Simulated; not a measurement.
Problem. Species: the thorium ion Th+. Configuration: [Rn] 6d1 7s2. All-electron calculation, Dirac Kohn-Sham, Slater X-alpha with alpha = 1.015, spin-unpolarised, spherical densities, finite nucleus; open shells fill j = l - 1/2 first; Fermi nuclear charge, rms radius 5.7848 fm. Program: a radial shooting solver on a logarithmic mesh with Libxc functionals.

Spin-orbit splittings of the eigenvalues, e(l+1/2) - e(l-1/2), with zeta = 2 splitting/(2l+1) and mean radii in bohr:

| shell | occ. | splitting (eV) | zeta (eV) | <r> j=l-1/2 | <r> j=l+1/2 |
|---|---|---|---|---|---|
| 2p | 6 | 3468 | 2312 | 0.04728 | 0.05723 |
| 3p | 6 | 797.1 | 531.4 | 0.1423 | 0.1602 |
| 3d | 10 | 164.5 | 65.79 | 0.1382 | 0.1435 |
| 4p | 6 | 206.8 | 137.9 | 0.3278 | 0.3635 |
| 4d | 10 | 38.60 | 15.44 | 0.3606 | 0.3714 |
| 4f | 14 | ? | ? | 0.3618 | 0.3672 |
| 5p | 6 | 48.28 | 32.19 | 0.7185 | 0.7959 |
| 5d | 10 | 7.256 | 2.902 | 0.8934 | 0.9207 |
| 6p | 6 | 8.718 | 5.812 | 1.657 | 1.861 |
| 6d | 1 | 0.7753 | 0.3101 | 2.580 | 2.678 |

Estimate the 4f splitting.

Solution. 9.997 eV (zeta = 2.856 eV).

The run behind this took 0.17 s of wall time on one thread (processor not recorded).
